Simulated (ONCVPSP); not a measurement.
## Building the ONCV potential for argon (Ar) (PBEsol, scalar-relativistic).

Ar, optimised norm-conserving Vanderbilt (ONCV), made with ONCVPSP 4.0.1 (PBEsol, scalar-relativistic). Core [Ne], reference 3s2 3p6. Waves: 3s: rc 1.00 bohr, ncon 4, nbas 8, qcut 7.2 1/bohr, 2 projectors, debl 2.7 Ha; 3p: rc 1.35 bohr, ncon 5, nbas 9, qcut 5.2 1/bohr, 3 projectors, debl 3.6 Ha. Local part: polynomial inside 1.00 bohr (lpopt 3, dvloc0 0 Ha). Core correction: Teter function, fcfact 2.25, rcfact 1.5.

All-electron outer shells of the reference configuration (PBEsol, scalar-relativistic, ld1.x):

```tsv
shell	level (eV)	outermost node (bohr)	outermost maximum (bohr)
2s	-296.45	0.12	0.34
2p	-229.66	–	0.28
3s	-24.20	0.52	1.17
3p	-10.23	0.49	1.30
```

Results:

| Property | Result |
| --- | --- |
| Cutoffs needed | 47 Ha and 168 Ha (the cutoffs (Ha) at which the residual kinetic energy of the hardest occupied pseudo-wave falls to 1 and 0.1 mHa per electron) |
| Ghost test | ghosts flagged at negative energy: s at -244.4 eV; GHOST(+) flags only above 600 eV; a true bound ghost makes a file unfit for plane-wave use |
| Largest excitation error | +91 meV (all-electron minus pseudo) for 3s2 3p2, out of 4 test configurations |
| rms error of d²Exc/dni dnj | 1.93 mHa without and 0.29 mHa with the model core |

Generation and tests took about 2.8 s on one core of a shared server CPU.
